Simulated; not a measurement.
CH7BN2S, SMILES `NBC(N)S`, charge 0, multiplicity 1.

(1) Give a relaxed structure at PBE0-D4/def2-TZVP. (Estimate.)

## Answers

(1) The program gave:
```xyz
12

N    -0.868   -1.322   -1.109
B    -0.129   -0.162   -0.891
C     0.296    0.268    0.561
N     1.548    0.968    0.625
S    -1.012    1.526    0.954
H    -1.220   -1.581   -2.014
H    -1.140   -1.955   -0.376
H     0.181    0.523   -1.823
H     0.188   -0.531    1.307
H     2.242    0.578    0.005
H     1.918    1.036    1.562
H    -2.004    0.653    1.199
```
This is one stationary point; other conformers may exist.

Wall-clock times of runs on this molecule (12 atoms): PBE0-D4/def2-TZVP relaxation, 43 s; PBE0-D4/def2-TZVP vibrational analysis, 2.5 min. They ran on 4 threads (processor not recorded). The program was a development build.
